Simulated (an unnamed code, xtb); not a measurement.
One start relaxed at several levels (xtb for GFN2-xTB, else the unnamed code in def2-TZVP; the unnamed code runs restricted): C4H6Si, drawn as C=C[C@H]1[C][SiH2]1.

```xyz
11

C     -0.1061    -1.5543     1.2976
C     -0.4553    -0.3141    -1.6203
Si    -0.2721     1.5513    -1.3316
C      0.4674     0.0180    -0.5142
C     -0.1019    -0.3023     0.8347
H     -0.5045    -1.7676     2.2841
H      0.2854    -2.3715     0.6989
H     -1.1875     2.1951    -0.3770
H      0.8218     2.2541    -2.0183
H      1.5351    -0.2055    -0.7187
H     -0.4821     0.4969     1.4647
```
Charge 0, spin multiplicity 1.

Bonds are judged by distance (1.2 times the sum of covalent radii, 1.32 for bridging hydrogen, 1.5 where pieces are held stiffly; atoms across a flat four-ring of two O, N, S or halogen bridges, and doubly bridged s-block atoms, are not joined).

| level | first stationary point | lowering from it (kcal/mol) | final structure | point group | C–C bonds (Å) | C–Si bonds (Å) | C–H bonds (Å) | lowest mode (cm⁻¹) | rough cost (core-s, shared machine) |
|---|---|---|---|---|---|---|---|---|---|
| GFN2-xTB | minimum | 0.0 | C=CC=C=[SiH2] | Cs | 1.324 to 1.449 | 1.736 | 1.077 to 1.092 | 74 | - |
| B3LYP (VWN5)-D3(BJ) | minimum | 0.0 | C1[C@H]2[C@@H]3[SiH2][C@@]123 | C1 | 1.486 to 1.574 | 1.793 to 1.846 | 1.081 to 1.088 | 168 | 500 |

GFN2-xTB: Another start of this set ends 27.6 kcal/mol lower at this level (bonds 3 C–C, 6 C–H, 2 C–Si; C2v).
B3LYP (VWN5)-D3(BJ): Another start of this set ends 55.6 kcal/mol lower at this level (bonds 3 C–C, 6 C–H, 2 C–Si; C2v).
